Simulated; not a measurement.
A set of 12 reactions (group exchange), with CCSD(T)/CBS values in kJ/mol:

| reaction | ΔE |
| --- | --- |
| `BO[SiH2]C#C` + `C[SiH3]` → `C#C[SiH2]C[SiH3]` + `BO` | 79.1 |
| `CC([SiH3])(Cl)Cl` + `O[SiH](F)[SiH3]` → `O[SiH](F)[SiH2][SiH3]` + `CC(Cl)Cl` | -19.2 |
| `[OH][InH][Cl]` + `[CH3][SnH2][SiH3]` → `[CH3][SnH2][SiH2][InH][Cl]` + H₂O | -21.3 |
| `CC(=N)BCl` + `[AlH3]` → `[AlH2][BH]Cl` + `CC=N` | 33.6 |
| `CO[SiH2]C` + `CC(C)S` → `C[SiH2]C(C)S` + `COC` | 146.3 |
| `F[SiH2][O][GeH3]` + `C=CF` → `F/C=[CH]/[GeH3]` + `O[SiH2]F` | 42.9 |
| `O[SiH](O)/C=[CH]\[GeH3]` + `[CH3][GeH3]` → `O[SiH](O)[CH2][GeH3]` + `C=[CH][GeH3]` | -12.6 |
| `CB(O)SCO` + `FBBr` → `OCB(F)Br` + `CB(O)S` | -41.4 |
| `CC(F)[SiH2]N` + `[NH2][GeH3]` → `N[SiH2][GeH2][NH2]` + `CCF` | -28.3 |
| `O[BH][GeH3]` + `C#C[SiH](F)Cl` → `F[SiH](Cl)C#[C][GeH3]` + `BO` | -29.5 |
| `CB[SiH](N)N` + `CCC` → `CBC(C)C` + `N[SiH2]N` | -28.4 |
| `F/C=C/[S][AlH2]` + `C[SiH2]C` → `C[SiH](C)[AlH2]` + `F/C=C\S` | 115.9 |

Isolated molecules relaxed with PBE0-D4/def2-TZVP; ΔE leaves out vibrations. CCSD(T)/CBS is the MP2 limit (def2-TZVPP, def2-QZVPP) plus CCSD(T) − MP2 in def2-TZVPP, frozen cores. This one scheme is used for every species. Double bonds are as drawn, so ΔE can hold a change between cis and trans. Functionals use def2-TZVPP. B3LYP here is the variant with VWN-RPA as its local correlation; programs differ in this. def2 core potentials past Kr. For Br, Ge, In, Sn outer-core shells are correlated without core-valence functions, which leaves a few kJ/mol of doubt a bond. Scalar relativity is left out up to krypton. Each species was taken in one conformer, which may not be the lowest.

Q: Give the mean, mean absolute and largest difference (level minus CCSD(T)/CBS, kJ/mol) for: PBE-D4, PBE0-D4, B3LYP-D4, ωB97X-V, ωB97M-V, B2PLYP, r2SCAN, PBE0, B3LYP, MP2/def2-TZVPP, SCS-MP2/def2-TZVPP, CCSD(T)/def2-TZVPP, MP2/def2-QZVPP, HF/CBS(def2). (An estimate is asked.)

A: The calculation gave: 
| level | mean | mean absolute | largest |
| --- | --- | --- | --- |
| PBE-D4 | -4.7 | 8.7 | -16.9 |
| PBE0-D4 | -4.4 | 6.6 | -13.6 |
| B3LYP-D4 | 0.3 | 3.6 | -9.1 |
| ωB97X-V | 0.6 | 2.7 | 9.1 |
| ωB97M-V | 1.3 | 3.4 | 7.8 |
| B2PLYP | 1.6 | 3.2 | 12.2 |
| r2SCAN | 0.0 | 3.4 | -9.6 |
| PBE0 | -4.2 | 6.3 | -16.6 |
| B3LYP | 0.4 | 5.7 | 13.8 |
| MP2/def2-TZVPP | 1.4 | 4.5 | 12.8 |
| SCS-MP2/def2-TZVPP | 2.5 | 5.2 | -12.5 |
| CCSD(T)/def2-TZVPP | -0.3 | 1.6 | -4.4 |
| MP2/def2-QZVPP | 1.7 | 4.5 | 13.7 |
| HF/CBS(def2) | 4.8 | 10.1 | 25.4 |

The largest T1 diagnostic in the set is 0.015, for `[OH][InH][Cl]` (customary mark 0.02).

CCSD(T)/CBS is a level of theory with its own doubt, and the functionals carry their triple-zeta basis error, so these figures describe this set and don't rank the functionals.

Wall-clock times of runs on species here (3 to 16 atoms): PBE-D4/def2-TZVPP single point (47 runs), 0.25 to 9 s each on 2 to 4 threads, plus one NVIDIA H100 GPU for 5 of the runs; B97M-V/def2-TZVPP single point (37 runs), 0.55 to 27 s each on 2 to 4 threads, plus one NVIDIA H100 GPU for one of the runs; MP2/def2-QZVPP single point (41 runs), 4.5 to 41 s each on 2 to 4 threads, plus one NVIDIA H100 GPU for 7 of the runs; PBE0-D4/def2-TZVP vibrational analysis (37 runs), 0.8 s to 9.6 min each on 2 to 4 threads, plus one NVIDIA H100 GPU for 3 of the runs. They ran on various AMD EPYC, Arm Neoverse and Intel Xeon processors (where recorded). Some hosts and some GPUs were shared, and the program was a development build.
